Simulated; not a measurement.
The numbers below are computed, except where a source is named.
Task: The table gives one normalised radial function P(r) = r R(r) (large component) of Rf3+ in [Rn] 5f14 7s1 (r in bohr). Code: a radial shooting solver on a logarithmic mesh with Libxc functionals. Model: Dirac Kohn-Sham, XLYP, spin-unpolarised, spherical densities, finite nucleus; Fermi nuclear charge, rms radius 5.95 fm (estimated from 0.836 A^(1/3) + 0.57 fm).

r	P
0.0007684	0.0000
0.00105	0.0000
0.001434	0.0001
0.001959	0.0002
0.002655	0.0005
0.003628	0.0011
0.004956	0.0026
0.00677	0.0060
0.009249	0.0137
0.01254	0.0296
0.01713	0.0628
0.0234	0.1255
0.03196	0.2320
0.04367	0.3833
0.05918	0.5334
0.08085	0.5734
0.1104	0.3327
0.1509	-0.2234
0.2045	-0.7428
0.2794	-0.6570
0.3817	0.2296
0.5214	1.1894
0.7123	1.3602
0.9654	0.8570
1.319	0.3180
1.802	0.0674
2.462	0.0072
3.363	0.0003
4.558	0.0000
6.226	0.0000
8.506	0.0000

Which n and l does it have? It may be an empty orbital.

Result: n = 5, l = 2: the number of nodes gives n - l - 1 = 2, the rise at small r points to l (this Dirac orbital starts outside the nucleus as r^gamma with gamma = sqrt((l + 1)^2 - (Z/c)^2) = 2.90; the j = 5/2 orbital of l + 1 starts with the same power, but with a smaller coefficient, and then steepens), and the extent must fit the shell. The curve is that of 5d5/2; the two j differ most near the nucleus, where j = l - 1/2 has the larger amplitude, and in heavy atoms j = l - 1/2 is also the more compact. 5d5/2: eigenvalue -189.21 eV, 2 radial nodes at r = 0.135, 0.357 bohr, <r> = 0.701 bohr, 90 % of the charge inside 1.02 bohr.

The calculation behind this took 0.22 s of wall time on one thread (processor not recorded).
